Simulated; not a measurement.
Values are calculated unless marked as measured or tabulated.
All-electron atom: the krypton ion Kr4+ in [Ar] 3d10 4s2 4p2 (the NIST ground configuration). Level of theory: scalar-relativistic Kohn-Sham, PBE, spin-polarised, spherical densities, finite nucleus; open shells are filled with parallel spins first; Fermi nuclear charge, rms radius 4.1884 fm (a radial shooting solver on a logarithmic mesh with Libxc functionals).

Normalised radial functions P(r) = r R(r), r in bohr:

```
   r/bohr * 3d up, o 3d down (the largest magnitude, 1.34, reaches the edge; | marks zero, & curves that meet)
 0.005839 &
  0.00669 &
 0.007604 &
 0.008642 &
 0.009901 &
  0.01125 &
  0.01279 &
  0.01465 &
  0.01665 &
  0.01893 &
  0.02169 &
  0.02465 &
  0.02801 |&
  0.03209 |&
  0.03648 |&
  0.04146 |*o
   0.0475 | &
  0.05398 |  &
  0.06135 |   &
  0.07029 |    &
  0.07989 |      &
   0.0908 |        &
   0.1032 |           &
   0.1182 |              &
   0.1344 |                  &
   0.1527 |                       &
    0.175 |                            &
   0.1989 |                                 &
    0.226 |                                       &
    0.259 |                                            &
   0.2943 |                                                 &
   0.3345 |                                                    &
   0.3832 |                                                      &
   0.4356 |                                                      &
    0.495 |                                                    &
   0.5672 |                                                &
   0.6446 |                                           &
   0.7326 |                                     &
   0.8394 |                              &
    0.954 |                        &
    1.084 |                 o*
    1.242 |            &
    1.412 |       o*
    1.605 |    &
    1.824 |  &
    2.089 |o*
    2.375 |&
    2.699 &
    3.092 &
    3.514 &
    3.994 &
    4.576 &
    5.201 &
```

3d up: eigenvalue -137.97 eV, 0 radial nodes, <r> = 0.553 bohr, 90 % of the charge inside 0.904 bohr. 3d down: eigenvalue -137.58 eV, 0 radial nodes, <r> = 0.551 bohr, 90 % of the charge inside 0.899 bohr.

Time and hardware: the calculation behind this needed 0.15 s of wall time on one thread of Arm Neoverse V2. The host was shared, so the time is rough.
